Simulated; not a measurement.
Valence configurations of the bohrium ion Bh3+ (all share [Rn]). Calculated with a radial shooting solver on a logarithmic mesh with Libxc functionals: Dirac Kohn-Sham, PBE, spin-unpolarised, spherical densities, finite nucleus; open shells fill j = l - 1/2 first; Fermi nuclear charge, rms radius 5.97 fm (estimated from 0.836 A^(1/3) + 0.57 fm). Energies are relative to 5f14 6d4; eigenvalues in eV.

valence,E (eV),e(5f5/2),e(5f7/2),e(6d3/2),e(6d5/2),e(7p1/2)
5f14 6d4,0.000,-65.586,-61.498,-31.496,-,-
5f14 6d3 7s1,1.059,-68.064,-63.970,-33.125,-,-
5f13.5 6d4 7s0.5,16.190,-69.773,-65.619,-33.113,-,-
5f13 6d4 7s1,33.999,-74.028,-69.807,-34.756,-,-
5f13 6d5,34.384,-71.910,-67.694,-33.318,-31.012,-
5f13 6d4 7s0.5 7p0.5,37.752,-74.536,-70.315,-35.158,-,-25.319
5f12 6d4 7s0.5 7p1.5,86.561,-84.206,-79.851,-39.283,-,-27.187
5f12 6d4 7p2,90.574,-84.694,-80.337,-39.667,-,-27.432
5f12 6d3.5 7p2.5,99.385,-87.107,-82.745,-41.403,-,-28.430
5f11 6d4 7s1 7p2,138.92,-93.566,-89.075,-43.065,-,-28.745

NIST lists [Rn] 5f14 6d4 as the ground configuration; this level of theory agrees among the configurations tried. The energies are those of spherical spin-averaged densities, not of single terms.

Run times: 10 timed runs behind this took 0.19 to 0.2 s of wall time each (median 0.2 s), on one thread (processor not recorded).
